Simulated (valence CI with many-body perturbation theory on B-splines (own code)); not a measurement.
# Hyperfine factors and g values of Db⁷³⁺

Computed by valence CI with perturbative core correlation (CI+MBPT): four valence electrons over a frozen Dirac-Fock core [Ar] 3d10, radial functions for each j: 11 s, 11 p, 9 d, 7 f, 5 g, 2 h, 1 i, with the one-electron correlation potential Σ1 (screened to all orders), the two-electron term Σ2, the three-electron term Σ3, Breit, model QED; selected single and double excitations, second order for the rest (own B-spline code, finite nucleus).

No measured spectrum was set against this ion. As an estimate, large intervals hold to a few tenths of a per cent, small ones and those within an open d or f shell to about a per cent.

A/g_I is the dipole constant over the nuclear g factor μ/I (μ in nuclear magnetons, uniformly magnetised nucleus), B/Q the quadrupole constant per barn. Both hold the static response of the core; the bare values leave it out. Large factors of s and p1/2 electrons are usually good to 5 to 10 %; those of open d and f shells near neutrality can be off by tens of per cent, and small factors of p3/2, d and f electrons come from cancelling terms and can be off by a factor of two or in sign, in half-filled shells by more. B is blank for J = 1/2, where it vanishes, and for nearly pure S terms. Energies count from the lowest level. Levels with J = 0 are left out.

Levels are named by their leading jj configuration (3d3/2^4 stands for four electrons in 3d with j = 3/2), which in mixed levels can hold well under half, so a name can repeat and another be missing. Letters in brackets count levels of one name in rising energy.

```
                         Level  E (eV)      g  A/g_I (MHz)  A/g_I bare  B/Q (MHz/b)  B/Q bare
        (4s^2 4p1/2 4p3/2) J=1   646.0  1.490      -999000     -980000       272000    266000
        (4s^2 4p1/2 4p3/2) J=2   652.6  1.156      1470000     1430000       523000    512000
        (4s 4p1/2^2 4p3/2) J=2   835.0  1.502      3410000     3320000       528000    516000
        (4s 4p1/2^2 4p3/2) J=1   857.8  1.116     -2860000    -2790000       292000    286000
        (4s^2 4p1/2 4d3/2) J=2   913.2  0.751      1390000     1360000       113000    112000
        (4s^2 4p1/2 4d3/2) J=1   945.6  0.841     -1240000    -1210000        58000     57400
        (4s^2 4p1/2 4d5/2) J=2  1053.7  1.280      -775000     -755000        75400     74000
        (4s^2 4p1/2 4d5/2) J=3  1055.8  1.101       899000      880000        82500     81100
        (4s 4p1/2^2 4d3/2) J=1  1104.3  0.469     -3100000    -3020000        50900     50400
        (4s 4p1/2^2 4d3/2) J=2  1111.2  1.106      3320000     3240000        99300     98500
        (4s 4p1/2^2 4d5/2) J=3  1240.4  1.329      2180000     2120000        82300     80700
        (4s 4p1/2^2 4d5/2) J=2  1253.7  1.038     -2090000    -2030000        66500     65400
            (4s^2 4p3/2^2) J=2  1303.7  1.312       221000      212000        18600     18200
        (4s^2 4p1/2 4f5/2) J=3  1336.4  0.813       880000      862000        30500     27300
        (4s^2 4p1/2 4f5/2) J=2  1348.0  0.882      -819000     -796000        19300     16900
        (4s^2 4p1/2 4f7/2) J=3  1382.5  1.193      -596000     -580000        20600     16000
        (4s^2 4p1/2 4f7/2) J=4  1383.1  1.073       659000      645000        18800     13600
    (4s 4p1/2 4p3/2^2) J=2 [a]  1472.1  1.548      1970000     1920000        66300     64800
        (4s 4p1/2 4p3/2^2) J=3  1487.2  1.314      3140000     3060000         6570      6530
    (4s 4p1/2 4p3/2^2) J=1 [a]  1510.0  1.302      3090000     3010000      -371000   -363000
    (4s 4p1/2 4p3/2^2) J=2 [b]  1510.3  1.067       -30400      -31800       -34500    -33900
    (4s 4p1/2 4p3/2^2) J=1 [b]  1514.0  1.330      1720000     1680000       307000    301000
        (4s 4p1/2^2 4f5/2) J=2  1529.3  0.664     -2040000    -1990000        10100      7860
        (4s 4p1/2^2 4f5/2) J=3  1531.7  1.054      2170000     2110000        16400     13500
        (4s 4p1/2^2 4f7/2) J=4  1571.0  1.246      1640000     1600000         6490      1550
        (4s 4p1/2^2 4f7/2) J=3  1577.4  1.012     -1570000    -1530000         6620      2230
        (4s^2 4p3/2 4d3/2) J=2  1586.6  1.050       102000       99500       -13900    -13600
        (4s^2 4p3/2 4d3/2) J=3  1588.5  1.068       203000      199000       626000    614000
        (4s^2 4p3/2 4d3/2) J=1  1589.9  1.085       228000      223000      -258000   -253000
        (4s^2 4p3/2 4d5/2) J=4  1693.1  1.239       117000      114000       649000    634000
         (4p1/2^2 4p3/2^2) J=2  1698.5  1.303       342000      329000        25200     24700
        (4s^2 4p3/2 4d5/2) J=2  1702.7  1.215        72200       71900      -358000   -350000
        (4s^2 4p3/2 4d5/2) J=3  1720.6  1.213       127000      124000       -47100    -45700
        (4s^2 4p3/2 4d5/2) J=1  1726.6  1.071       -53800      -46800        84300     82600
(4s 4p1/2 4p3/2 4d3/2) J=1 [a]  1734.8  1.103      1140000     1110000      -250000   -245000
```

Run time: the run behind this took 3.6 min on one thread of Arm Neoverse V1. The host was shared with other jobs, which can slow a run.
